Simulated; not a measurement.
A structure relaxed at PBE-D4/def2-SVP, charge 0, doublet:

Cartesian coordinates in Å:
```
C -2.0145 -1.6983 -0.4180
C 2.6170 1.3775 0.3195
C 0.8498 0.3650 -2.6886
C 0.9952 -1.1075 -2.3163
C -0.4125 0.2259 2.8743
C -1.7560 0.6024 2.2513
Cu 0.1909 0.3141 0.0936
N -1.2821 -2.3468 0.2703
N 1.5775 1.9100 0.6156
N -0.1839 0.9492 -1.8145
N 1.2536 -1.2047 -0.8705
N 0.3122 -0.6161 1.9124
N -1.5312 1.1898 0.9168
S -3.0124 -0.7651 -1.3547
S 3.9777 0.5741 -0.1148
H -1.1348 0.5546 -2.0064
H -0.2147 1.9738 -1.8835
H 0.6033 0.4761 -3.7676
H 1.8083 0.8920 -2.4975
H 0.0474 -1.6426 -2.5327
H 1.7979 -1.5799 -2.9234
H 2.2596 -1.0480 -0.6457
H 0.9016 -2.0921 -0.4832
H -0.1917 -1.5043 1.6895
H 1.2807 -0.8036 2.1999
H -0.5706 -0.2805 3.8527
H 0.1988 1.1354 3.0523
H -2.3697 -0.3106 2.1116
H -2.3200 1.2804 2.9274
H -1.3611 2.2026 0.9592
H -2.3166 0.9770 0.2709
```

Question: Give its formula.

Answer: C₆H₁₆CuN₆S₂.

Question: Summarise the bond lengths by kind (pairs closer than 1.2 times the sum of covalent radii, bridged metal pairs left out).

Answer: 6 × C–N 1.20 to 1.48 Å; 5 × Cu–N 2.05 to 2.18 Å; 2 × C–C 1.53 Å; 2 × C–S 1.64 to 1.66 Å; 8 × C–H 1.11 Å; 8 × H–N 1.03 to 1.05 Å. The metal has 5 neighbours: N 2.18 Å, N 2.05 Å, N 2.09 Å, N 2.05 Å, N 2.10 Å.

In the doublet geometry the species has come apart into loosely held pieces.

Cost: the PBE-D4/def2-SVP relaxation behind this (31 atoms in its input) took 3.4 min (wall time) on one NVIDIA H100 GPU, with 2 threads of AMD EPYC 7R13. Command: `dft run in.yaml --threads 2 --pin off --events-out ev --progress --plain --max-ram 20480MiB --backend cuda --devices 0, --max-vram 18GiB`. The host and GPU were shared, so the time is rough. The program was a development build.
